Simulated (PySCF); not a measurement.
## Computed structure and properties of [Nd(NC)2]+

System: [Nd(NC)2]+ (singlet in the valence; each metal's 4f electrons, 3 of them, lie in its core potential, out of spins and levels); start: template (C2v). Method: PySCF 2.14.0, RKS PBE0, Nd lcecp-1-SVP with ECP49, N def2-SVP, C def2-SVP; non-relativistic Hamiltonian with scalar-relativistic core potentials where named; density fitting; no spin-orbit coupling.

Input of the relaxation:

```python
mol = gto.M(atom='''
Nd     0.00000     0.00000    -0.32278
N      2.19220    -0.00000     0.65832
C      3.26930    -0.00000     1.14032
N     -2.19220     0.00000     0.65832
C     -3.26930     0.00000     1.14032''',
    basis={'Nd': 'lcecp-1-SVP', 'N': 'def2-SVP', 'C': 'def2-SVP'},
    ecp={'Nd': 'lcecp-1-SVP'},
    charge=1, spin=0)
mf = dft.RKS(mol, xc='PBE0')
mf.grids.atom_grid = (50, 194)  # f atoms: unpruned, at least (60, 302)
mf = mf.density_fit()  # fitting sets: Nd AutoAux, N def2-universal-JKFIT, C def2-universal-JKFIT
mf.conv_tol = 1e-08; mf.max_cycle = 55
mf.kernel(dm0)  # dm0: converged density of the start geometry
# quasi-Newton relaxation in Cartesian coordinates to a largest gradient under 0.00045 Eh/bohr, steps kept in the point group
```

Run from Python with OMP_NUM_THREADS=2; the lines above give its settings. Where DIIS fails, smearing, a level shift and second-order steps follow.
It took 32 s on 2 threads of Arm Neoverse V2, with other jobs on the host, from the converged density of the start.

Course of the relaxation:

```
step  energy above end (eV)  largest force component within the symmetry (eV/Å)
   0                 0.8658                                               4.006
   1                 0.4038                                               1.952
   2                 0.1472                                               0.800
   3                 0.0986                                               0.402
   4                 0.0357                                               0.631
   5                 0.0136                                               0.349
   6                 0.0065                                               0.034
   7                 0.0059                                               0.122
   8                 0.0046                                               0.229
   9                 0.0031                                               0.291
  10                 0.0012                                               0.199
  11                 0.0003                                               0.019
  12                 0.0001                                               0.076
  13                 0.0000                                               0.007
  14                 0.0000                                               0.001
```

Relaxed geometry (C2v):

```xyz
5

Nd    0.0000    0.0000   -0.6254
N     1.7674    0.0000    0.6137
C     2.7228    0.0000    1.3363
N    -1.7674    0.0000    0.6137
C    -2.7228    0.0000    1.3363
```

```csv
contact,Å
Nd1–N2 (NC),2.158
Nd1–N4 (NC),2.158
```

On the finer grid (75, 302):

* HOMO: -12.72 eV
* LUMO: -8.10 eV
* Dipole about the centre of mass: 7.89 D
* Set of Mulliken populations of Nd1 outside the core potential: s 2.15, p 6.10, d 1.11, f 0.06
* D3(BJ) dispersion energy (not in the energies): -0.114 eV

| atom | Mulliken (e) | Löwdin (e) | spin (e) |
| --- | --- | --- | --- |
| Nd1 | 1.58 | 1.30 | 0.00 |
| N2 | -0.33 | -0.24 | 0.00 |
| C3 | 0.04 | 0.09 | 0.00 |
| N4 | -0.33 | -0.24 | 0.00 |
| C5 | 0.04 | 0.09 | 0.00 |

The 4f levels lie in the core potential and are missing. Their spin isn't counted.

On the grid (50, 194), as all that follows. Harmonic modes: a minimum within the noise of the softest modes; lowest 58 cm⁻¹ (negative: unstable), highest 2083 cm⁻¹, zero-point energy 0.355 eV.

Taking off one NC (charge -1, singlet; the rest: singlet) in vacuum, both parts rigid, costs 13.51 eV; the small basis without counterpoise inflates it. Most of it is the attraction of opposite charges; other ways to part are cheaper, and one spin state was tried for the rest.

Rigid scan of NC along the line from its metal:

(distance to N2 (Å), energy (eV)): (1.86, 1.214), (1.96, 0.470), (2.06, 0.103), (2.16, 0.000), (2.26, 0.079), (2.36, 0.279), (2.56, 0.882), (2.86, 1.942), (3.26, 3.203), (3.76, 4.321)

One start shape was tried, so this needn't be the lowest isomer.

An lcecp potential fixes the number of 4f electrons, so in runs with it no electron can move into or out of that shell.
